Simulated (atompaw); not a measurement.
## PBE PAW (atompaw) dataset for Pr (Z = 59), scalar-relativistic all-electron reference.

```json
{
  "Element": "Pr",
  "Generator": "atompaw 4.2.0.5",
  "Type": "PAW",
  "Functional": "PBE",
  "Relativity": "scalar-relativistic",
  "Frozen core": "[Kr] 4d10",
  "Valence charge": "13",
  "Reference configuration": "4f3 5s2 5p6 5d0 6s2 6p0",
  "Partial waves": "5s (bound): rc 2.20 bohr; 6s (bound): rc 3.00 bohr; 5p (bound): rc 1.95 bohr; 6p (bound, empty): rc 3.00 bohr; 5d (bound, empty): rc 3.00 bohr; 5d channel at 3.85 Ry: rc 3.00 bohr; 4f (bound): rc 1.20 bohr; 4f channel at 2 Ry: rc 1.20 bohr",
  "Local potential": "troulliermartins scheme with l = 4 at 0 Ry, radius 2.70 bohr",
  "Core correction": "smooth core density matched at 1.55 bohr",
  "Augmentation charge": "gaussian compensation charge, radius 2.40 bohr; PAW radius 3.00 bohr; waves and projectors: custom polynom vanderbiltortho"
}
```

All-electron outer shells of the reference configuration (PBE, scalar-relativistic, ld1.x):

| shell | level (eV) | outermost node (bohr) | outermost maximum (bohr) |
| --- | --- | --- | --- |
| 4p | -215.23 | 0.32 | 0.60 |
| 4d | -110.50 | 0.30 | 0.64 |
| 5s | -39.03 | 0.74 | 1.35 |
| 5p | -21.47 | 0.79 | 1.53 |
| 6s | -3.46 | 1.81 | 3.85 |
| 5d | -2.02 | 0.91 | 2.28 |
| 4f | -1.25 | – | 0.69 |
| 6p | -1.24 | 2.18 | 5.13 |

Results:

* Cutoffs needed: 120 Ry and 200 Ry (the cutoffs (Ry, on a coarse ladder) from which the occupation-weighted sum of valence levels, in a spherical-Bessel basis at the reference potential, stays within 10 and 1 mRy of its value at 400 Ry)
* Ghost test: no extra level below or beside the all-electron valence levels (s, p, d, f tested) (spherical-Bessel basis up to 400 Ry, 20 bohr box)
* Lowest eigenvalue of the overlap operator: 0.58 (s channel)
* Overlap eigenvalues printed by atompaw (projector basis): 0.404, 0.656, 2.03, 2.23, 32.7, 48, 1.38e+03, 2.18e+06
* Share of each valence orbital outside the PAW sphere: 5s 1 %, 6s 85 %, 5p 4 %, 6p 96 %, 5d 49 %, 4f 4 %

Generation and tests took about 70 s on one core of a shared server CPU.
